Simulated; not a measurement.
**Nudged elastic band run: CH9Ge2**

The input (input.yaml):

```yaml
crystal:
  periodic: [false, false, false]
  atoms:
    - { symbol: Ge, position_ang: [0.063731, 0.031236, -0.317182] }
    - { symbol: H, position_ang: [0.391281, -0.088516, 1.181939] }
    - { symbol: H, position_ang: [1.394526, 0.161504, -1.079386] }
    - { symbol: C, position_ang: [-1.038525, 1.631539, -0.630488] }
    - { symbol: H, position_ang: [-1.983217, 1.559818, -0.089871] }
    - { symbol: H, position_ang: [-0.513988, 2.525383, -0.289995] }
    - { symbol: H, position_ang: [-1.256742, 1.744209, -1.693308] }
    - { symbol: Ge, position_ang: [-1.089812, -2.012559, -1.053738] }
    - { symbol: H, position_ang: [-2.385598, -2.218249, -0.252161] }
    - { symbol: H, position_ang: [-1.45974, -1.915475, -2.542976] }
    - { symbol: H, position_ang: [-0.198058, -3.24782, -0.856574] }
    - { symbol: H, position_ang: [0.067943, 0.033029, 4.97234] }
magnetization:
  spin_polarized: true
  initial_magnetization: 1
basis:
  gaussian: { orbitals: def2-SVP }
hamiltonian:
  xc: hf
neb:
  order_check: false
  images: 5
  f_tol: 0.05
  max_iterations: 60
  final_atoms:
    - { symbol: Ge, position_ang: [0.0975991, -0.007721, -0.80817485] }
    - { symbol: H, position_ang: [0.34493574, 0.06406134, 4.16397405] }
    - { symbol: H, position_ang: [1.32353489, 0.17570205, -1.72510553] }
    - { symbol: C, position_ang: [-1.01825647, 1.62080504, -0.84394546] }
    - { symbol: H, position_ang: [-1.87741361, 1.5118199, -0.18139352] }
    - { symbol: H, position_ang: [-0.43518438, 2.48250938, -0.51706905] }
    - { symbol: H, position_ang: [-1.3799098, 1.81291773, -1.85614463] }
    - { symbol: Ge, position_ang: [-1.12933196, -2.06403059, -1.36369402] }
    - { symbol: H, position_ang: [-2.24842522, -2.28917044, -0.33411141] }
    - { symbol: H, position_ang: [-1.7706573, -1.99610507, -2.76189445] }
    - { symbol: H, position_ang: [-0.17380064, -3.26635453, -1.32359516] }
    - { symbol: H, position_ang: [0.25871065, 0.15966521, 4.89975404] }
  initial_path:
    images:
      - { positions_ang: [[0.063731, 0.031236, -0.317182], [0.391281, -0.088516, 1.181939], [1.394526, 0.161504, -1.079386], [-1.038525, 1.631539, -0.630488], [-1.983217, 1.559818, -0.089871], [-0.513988, 2.525383, -0.289995], [-1.256742, 1.744209, -1.693308], [-1.089812, -2.012559, -1.053738], [-2.385598, -2.218249, -0.252161], [-1.45974, -1.915475, -2.542976], [-0.198058, -3.24782, -0.856574], [0.067943, 0.033029, 4.97234]] }
      - { positions_ang: [[0.04232812, 0.02170452, -0.21157568], [0.26111578, -0.05854291, 1.38783803], [1.41659967, 0.11070872, -0.89211869], [-1.00262504, 1.62056254, -0.63742955], [-1.98298637, 1.48680251, -0.35829807], [-0.64771209, 2.47783522, -0.1486246], [-0.97870998, 1.82212951, -1.64964155], [-1.10095032, -1.99501445, -0.96920059], [-2.19609748, -2.37158481, -0.03971817], [-1.70218258, -1.7953, -2.31268442], [-0.16276034, -3.13746882, -1.05471859], [0.04578163, 0.02226695, 4.23477188]] }
      - { positions_ang: [[0.02092524, 0.01217305, -0.10596935], [0.13095055, -0.02856982, 1.59373707], [1.43867334, 0.05991345, -0.70485139], [-0.96672508, 1.60958609, -0.64437109], [-1.98275574, 1.41378702, -0.62672514], [-0.78143617, 2.43028744, -0.00725421], [-0.70067797, 1.90005003, -1.60597511], [-1.11208863, -1.97746989, -0.88466318], [-2.00659697, -2.52492062, 0.17272465], [-1.94462516, -1.67512499, -2.08239283], [-0.12746267, -3.02711765, -1.25286318], [0.02362027, 0.0115049, 3.49720376]] }
      - { positions_ang: [[-0.00047763, 0.00264157, -0.00036303], [0.00078533, 0.00140328, 1.7996361], [1.460747, 0.00911817, -0.51758408], [-0.93082512, 1.59860963, -0.65131264], [-1.98252511, 1.34077153, -0.89515221], [-0.91516026, 2.38273966, 0.13411619], [-0.42264595, 1.97797054, -1.56230866], [-1.12322695, -1.95992534, -0.80012577], [-1.81709645, -2.67825644, 0.38516748], [-2.18706774, -1.55494999, -1.85210125], [-0.09216501, -2.91676647, -1.45100778], [0.0014589, 0.00074285, 2.75963564]] }
      - { positions_ang: [[0.03221461, -0.00081262, -0.26963364], [0.11550213, 0.0222893, 2.58774875], [1.41500963, 0.06464613, -0.92009123], [-0.95996891, 1.6060081, -0.71552358], [-1.94748794, 1.39778765, -0.65723265], [-0.7551683, 2.41599623, -0.08294556], [-0.7417339, 1.92295294, -1.66025398], [-1.12526195, -1.99462709, -0.98798186], [-1.96087271, -2.5485611, 0.14540785], [-2.04826426, -1.70200168, -2.15536565], [-0.11937689, -3.03329583, -1.4085369], [0.08720949, 0.05371697, 3.47300844]] }
      - { positions_ang: [[0.06490686, -0.00426681, -0.53890424], [0.23021893, 0.04317532, 3.3758614], [1.36927226, 0.12017409, -1.32259838], [-0.98911269, 1.61340657, -0.77973452], [-1.91245078, 1.45480377, -0.41931308], [-0.59517634, 2.4492528, -0.3000073], [-1.06082185, 1.86793533, -1.75819931], [-1.12729696, -2.02932884, -1.17583794], [-2.10464896, -2.41886577, -0.09435178], [-1.90946078, -1.84905338, -2.45863005], [-0.14658877, -3.14982518, -1.36606603], [0.17296007, 0.10669109, 4.18638124]] }
      - { positions_ang: [[0.0975991, -0.007721, -0.80817485], [0.34493574, 0.06406134, 4.16397405], [1.32353489, 0.17570205, -1.72510553], [-1.01825647, 1.62080504, -0.84394546], [-1.87741361, 1.5118199, -0.18139352], [-0.43518438, 2.48250938, -0.51706905], [-1.3799098, 1.81291773, -1.85614463], [-1.12933196, -2.06403059, -1.36369402], [-2.24842522, -2.28917044, -0.33411141], [-1.7706573, -1.99610507, -2.76189445], [-0.17380064, -3.26635453, -1.32359516], [0.25871065, 0.15966521, 4.89975404]] }
```

Run as:

```bash
$ dft run input.yaml --threads 4 --pin off --max-ram 5120MiB --backend cpu --events-out ev --progress --plain --runs-dir out
```

Output, in part (warnings, iteration lines):

```
NEB end point (image 0): max|allowed force component| = 1.371e-3 eV/Å (the criterion of neb.relax_end_points is 1.000e-2)
NEB end point (image 6): max|allowed force component| = 1.829e-2 eV/Å (the criterion of neb.relax_end_points is 1.000e-2)
NEB iter   1: max|band force component| = 3.757e0 eV/Å  barrier→ = 0.5743 eV  barrier← = 1.1835 eV  Δτ_max = 0.2000 Å  (280 SCF iters)
NEB iter   2: max|band force component| = 3.998e0 eV/Å  barrier→ = 0.1942 eV  barrier← = 0.8034 eV  Δτ_max = 0.1000 Å  (184 SCF iters)
NEB iter   3: max|band force component| = 1.286e0 eV/Å  barrier→ = 0.1370 eV  barrier← = 0.7462 eV  Δτ_max = 0.2000 Å  (174 SCF iters)
NEB iter   4: max|band force component| = 5.524e-1 eV/Å  barrier→ = 0.1125 eV  barrier← = 0.7216 eV  Δτ_max = 0.1344 Å  (160 SCF iters)
NEB iter   5: max|band force component| = 1.874e-1 eV/Å  barrier→ = 0.1065 eV  barrier← = 0.7156 eV  CI = image 2  Δτ_max = 0.1986 Å  (167 SCF iters)
NEB iter   6: max|band force component| = 4.077e-1 eV/Å  barrier→ = 0.1096 eV  barrier← = 0.7188 eV  CI = image 2  Δτ_max = 0.1001 Å  (163 SCF iters)
NEB iter   7: max|band force component| = 1.407e-1 eV/Å  barrier→ = 0.1140 eV  barrier← = 0.7231 eV  CI = image 2  Δτ_max = 0.1978 Å  (161 SCF iters)
NEB iter   8: max|band force component| = 2.213e-1 eV/Å  barrier→ = 0.1443 eV  barrier← = 0.7535 eV  CI = image 2  Δτ_max = 0.1001 Å  (159 SCF iters)
NEB iter   9: max|band force component| = 3.243e-1 eV/Å  barrier→ = 0.1803 eV  barrier← = 0.7894 eV  CI = image 2  Δτ_max = 0.1001 Å  (161 SCF iters)
NEB iter  10: max|band force component| = 3.301e-1 eV/Å  barrier→ = 0.2018 eV  barrier← = 0.8109 eV  CI = image 2  Δτ_max = 0.1996 Å  (161 SCF iters)
NEB iter  11: max|band force component| = 2.923e-1 eV/Å  barrier→ = 0.2144 eV  barrier← = 0.8236 eV  CI = image 2  Δτ_max = 0.1991 Å  (158 SCF iters)
NEB iter  12: max|band force component| = 4.469e-1 eV/Å  barrier→ = 0.2084 eV  barrier← = 0.8176 eV  CI = image 2  Δτ_max = 0.1992 Å  (167 SCF iters)
NEB iter  13: max|band force component| = 5.604e-1 eV/Å  barrier→ = 0.2035 eV  barrier← = 0.8126 eV  CI = image 2  Δτ_max = 0.1991 Å  (164 SCF iters)
NEB iter  14: max|band force component| = 6.802e-1 eV/Å  barrier→ = 0.1987 eV  barrier← = 0.8079 eV  CI = image 2  Δτ_max = 0.1993 Å  (160 SCF iters)
NEB iter  15: max|band force component| = 9.261e-1 eV/Å  barrier→ = 0.2146 eV  barrier← = 0.8238 eV  CI = image 2  Δτ_max = 0.1991 Å  (157 SCF iters)
NEB iter  16: max|band force component| = 1.107e0 eV/Å  barrier→ = 0.2545 eV  barrier← = 0.8637 eV  CI = image 2  Δτ_max = 0.1995 Å  (165 SCF iters)
NEB iter  17: max|band force component| = 1.118e0 eV/Å  barrier→ = 0.2897 eV  barrier← = 0.8988 eV  CI = image 2  Δτ_max = 0.1999 Å  (163 SCF iters)
NEB iter  18: max|band force component| = 1.134e0 eV/Å  barrier→ = 0.4613 eV  barrier← = 1.0704 eV  CI = image 2  Δτ_max = 0.1994 Å  (164 SCF iters)
NEB iter  19: max|band force component| = 1.030e0 eV/Å  barrier→ = 0.4740 eV  barrier← = 1.0832 eV  CI = image 2  Δτ_max = 0.1993 Å  (163 SCF iters)
NEB iter  20: max|band force component| = 9.772e-1 eV/Å  barrier→ = 0.4993 eV  barrier← = 1.1085 eV  CI = image 2  Δτ_max = 0.1988 Å  (165 SCF iters)
NEB iter  21: max|band force component| = 9.821e-1 eV/Å  barrier→ = 0.5166 eV  barrier← = 1.1257 eV  CI = image 2  Δτ_max = 0.1994 Å  (163 SCF iters)
NEB iter  22: max|band force component| = 1.046e0 eV/Å  barrier→ = 0.5384 eV  barrier← = 1.1475 eV  CI = image 2  Δτ_max = 0.1993 Å  (159 SCF iters)
NEB iter  23: max|band force component| = 1.165e0 eV/Å  barrier→ = 0.5433 eV  barrier← = 1.1524 eV  CI = image 2  Δτ_max = 0.1993 Å  (157 SCF iters)
NEB iter  24: max|band force component| = 1.388e0 eV/Å  barrier→ = 0.5863 eV  barrier← = 1.1955 eV  CI = image 2  Δτ_max = 0.2000 Å  (172 SCF iters)
NEB iter  25: max|band force component| = 1.620e0 eV/Å  barrier→ = 0.5245 eV  barrier← = 1.1337 eV  CI = image 2  Δτ_max = 0.2000 Å  (175 SCF iters)
NEB iter  26: max|band force component| = 1.525e0 eV/Å  barrier→ = 0.3603 eV  barrier← = 0.9695 eV  CI = image 2  Δτ_max = 0.2000 Å  (168 SCF iters)
NEB iter  27: max|band force component| = 1.235e0 eV/Å  barrier→ = 0.2377 eV  barrier← = 0.8469 eV  CI = image 2  Δτ_max = 0.2000 Å  (169 SCF iters)
NEB iter  28: max|band force component| = 2.090e0 eV/Å  barrier→ = 0.1560 eV  barrier← = 0.7652 eV  CI = image 2  Δτ_max = 0.1011 Å  (170 SCF iters)
NEB iter  29: max|band force component| = 6.984e-1 eV/Å  barrier→ = 0.1304 eV  barrier← = 0.7396 eV  CI = image 2  Δτ_max = 0.1991 Å  (160 SCF iters)
NEB iter  30: max|band force component| = 7.945e-1 eV/Å  barrier→ = 0.1606 eV  barrier← = 0.7697 eV  CI = image 2  Δτ_max = 0.1006 Å  (159 SCF iters)
NEB iter  31: max|band force component| = 8.094e-1 eV/Å  barrier→ = 0.1691 eV  barrier← = 0.7782 eV  CI = image 2  Δτ_max = 0.2000 Å  (153 SCF iters)
NEB iter  32: max|band force component| = 7.817e-1 eV/Å  barrier→ = 0.1795 eV  barrier← = 0.7887 eV  CI = image 2  Δτ_max = 0.1997 Å  (153 SCF iters)
NEB iter  33: max|band force component| = 7.126e-1 eV/Å  barrier→ = 0.1851 eV  barrier← = 0.7943 eV  CI = image 2  Δτ_max = 0.2000 Å  (156 SCF iters)
NEB iter  34: max|band force component| = 5.195e-1 eV/Å  barrier→ = 0.1710 eV  barrier← = 0.7802 eV  CI = image 2  Δτ_max = 0.1997 Å  (156 SCF iters)
NEB iter  35: max|band force component| = 3.677e-1 eV/Å  barrier→ = 0.1449 eV  barrier← = 0.7540 eV  CI = image 2  Δτ_max = 0.1990 Å  (157 SCF iters)
NEB iter  36: max|band force component| = 3.397e-1 eV/Å  barrier→ = 0.1369 eV  barrier← = 0.7461 eV  CI = image 2  Δτ_max = 0.1970 Å  (150 SCF iters)
NEB iter  37: max|band force component| = 3.697e-1 eV/Å  barrier→ = 0.0872 eV  barrier← = 0.6963 eV  CI = image 2  Δτ_max = 0.0994 Å  (153 SCF iters)
NEB iter  38: max|band force component| = 1.347e0 eV/Å  barrier→ = 0.0685 eV  barrier← = 0.6777 eV  CI = image 2  Δτ_max = 0.0506 Å  (161 SCF iters)
NEB iter  39: max|band force component| = 4.249e-1 eV/Å  barrier→ = 0.0689 eV  barrier← = 0.6781 eV  CI = image 2  Δτ_max = 0.0996 Å  (148 SCF iters)
NEB iter  40: max|band force component| = 2.085e-1 eV/Å  barrier→ = 0.0554 eV  barrier← = 0.6646 eV  CI = image 2  Δτ_max = 0.1949 Å  (154 SCF iters)
NEB iter  41: max|band force component| = 1.339e-1 eV/Å  barrier→ = 0.0389 eV  barrier← = 0.6480 eV  CI = image 2  Δτ_max = 0.1997 Å  (156 SCF iters)
NEB iter  42: max|band force component| = 2.698e-1 eV/Å  barrier→ = 0.0365 eV  barrier← = 0.6457 eV  CI = image 2  Δτ_max = 0.1000 Å  (160 SCF iters)
NEB iter  43: max|band force component| = 2.405e0 eV/Å  barrier→ = 0.0315 eV  barrier← = 0.6406 eV  CI = image 1  Δτ_max = 0.0999 Å  (153 SCF iters)
NEB iter  44: max|band force component| = 4.756e-1 eV/Å  barrier→ = 0.0672 eV  barrier← = 0.6764 eV  CI = image 2  Δτ_max = 0.1998 Å  (152 SCF iters)
NEB iter  45: max|band force component| = 2.099e0 eV/Å  barrier→ = 0.0283 eV  barrier← = 0.6375 eV  CI = image 1  Δτ_max = 0.1989 Å  (155 SCF iters)
NEB iter  46: max|band force component| = 8.116e-1 eV/Å  barrier→ = 0.1344 eV  barrier← = 0.7436 eV  CI = image 2  Δτ_max = 0.1996 Å  (168 SCF iters)
NEB iter  47: max|band force component| = 1.577e0 eV/Å  barrier→ = 0.0221 eV  barrier← = 0.6313 eV  CI = image 1  Δτ_max = 0.0834 Å  (156 SCF iters)
NEB iter  48: max|band force component| = 4.201e-1 eV/Å  barrier→ = 0.0623 eV  barrier← = 0.6715 eV  CI = image 2  Δτ_max = 0.2000 Å  (156 SCF iters)
NEB iter  49: max|band force component| = 6.794e-1 eV/Å  barrier→ = 0.0576 eV  barrier← = 0.6668 eV  CI = image 2  Δτ_max = 0.0997 Å  (149 SCF iters)
NEB iter  50: max|band force component| = 4.832e-1 eV/Å  barrier→ = 0.0390 eV  barrier← = 0.6481 eV  CI = image 2  Δτ_max = 0.2000 Å  (160 SCF iters)
NEB iter  51: max|band force component| = 1.548e0 eV/Å  barrier→ = 0.0229 eV  barrier← = 0.6321 eV  CI = image 1  Δτ_max = 0.2000 Å  (158 SCF iters)
NEB iter  52: max|band force component| = 6.923e-1 eV/Å  barrier→ = 0.0982 eV  barrier← = 0.7074 eV  CI = image 2  Δτ_max = 0.1998 Å  (154 SCF iters)
NEB iter  53: max|band force component| = 5.197e-1 eV/Å  barrier→ = 0.0485 eV  barrier← = 0.6577 eV  CI = image 2  Δτ_max = 0.1738 Å  (148 SCF iters)
NEB iter  54: max|band force component| = 4.043e-1 eV/Å  barrier→ = 0.0242 eV  barrier← = 0.6334 eV  CI = image 2  Δτ_max = 0.1100 Å  (150 SCF iters)
NEB iter  55: max|band force component| = 1.279e-1 eV/Å  barrier→ = 0.0191 eV  barrier← = 0.6283 eV  CI = image 2  Δτ_max = 0.0694 Å  (150 SCF iters)
NEB iter  56: max|band force component| = 8.669e-2 eV/Å  barrier→ = 0.0172 eV  barrier← = 0.6263 eV  CI = image 2  Δτ_max = 0.1398 Å  (152 SCF iters)
NEB iter  57: max|band force component| = 1.636e-1 eV/Å  barrier→ = 0.0137 eV  barrier← = 0.6229 eV  CI = image 2  Δτ_max = 0.0702 Å  (149 SCF iters)
NEB iter  58: max|band force component| = 1.157e-1 eV/Å  barrier→ = 0.0126 eV  barrier← = 0.6217 eV  CI = image 2  Δτ_max = 0.0701 Å  (160 SCF iters)
NEB iter  59: max|band force component| = 9.429e-2 eV/Å  barrier→ = 0.0100 eV  barrier← = 0.6192 eV  CI = image 2  Δτ_max = 0.0700 Å  (159 SCF iters)
NEB iter  60: max|band force component| = 8.047e-2 eV/Å  barrier→ = 0.0087 eV  barrier← = 0.6178 eV  CI = image 2  Δτ_max = 0.0351 Å  (150 SCF iters)
Error: NEB band did not converge after 60 iterations: max|band force component| = 8.05e-2 eV/Å (threshold 5.0e-2); raise `neb.max_iterations` in a new run, which can start from the last band evaluated (`neb.initial_path`, with `crystal.atoms` and `neb.final_atoms` set to its first and last images), …
```

It did not converge within its limit. The band didn't meet its force threshold, so its energies are provisional: the largest band force was still 0.08 eV/Å, and over the last iterations the top stayed at 0.01 eV. Neighbouring images lie up to 4.8 Å apart, so the band is torn or far too coarse.

Final band (atoms are numbered from 1 in the order of the input):

```
image  path coordinate (Å)  energy (eV)  Ge1–H2 (Å)  H2–H12 (Å)
    0                 0.00        0.000        1.54        3.81
    1                 4.74        0.008        1.54        3.71
    2                 9.50        0.009        1.54        3.75
    3                13.80       -0.609        4.54        0.75
    4                18.10       -0.581        6.14        0.75
    5                22.40       -0.582        5.51        0.75
    6                26.70       -0.609        4.98        0.75
```

Time of the run: 8.9 min on 4 threads of AMD EPYC 7R43 64-Core Processor (Zen 3), on a shared host, peak memory 0.48 GiB.
